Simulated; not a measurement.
Hs, 108 electrons, occupied as [Rn] 5f14 6d6 7s2. Calculated with a radial shooting solver on a logarithmic mesh with Libxc functionals: scalar-relativistic Kohn-Sham, BLYP, spin-polarised, spherical densities, finite nucleus; open shells are filled with parallel spins first (spin-orbit coupling, left out, can overturn this in heavy ions); Fermi nuclear charge, rms radius 5.97 fm (estimated from 0.836 A^(1/3) + 0.57 fm).

X-ray form factor f0, the Fourier transform of the density (f0(0) = 108):

| sin(theta)/lambda (1/angstrom) | f0 (electrons) |
|---|---|
| 0.05 | 106.523 |
| 0.1 | 102.705 |
| 0.15 | 97.740 |
| 0.2 | 92.518 |
| 0.25 | 87.435 |
| 0.3 | 82.614 |
| 0.4 | 73.850 |
| 0.5 | 66.279 |
| 0.6 | 59.852 |
| 0.8 | 49.867 |
| 1 | 42.673 |
| 1.25 | 36.145 |
| 1.5 | 31.153 |
| 2 | 23.313 |

Cost: the calculation behind this needed 0.3 s of wall time on one thread (processor not recorded).
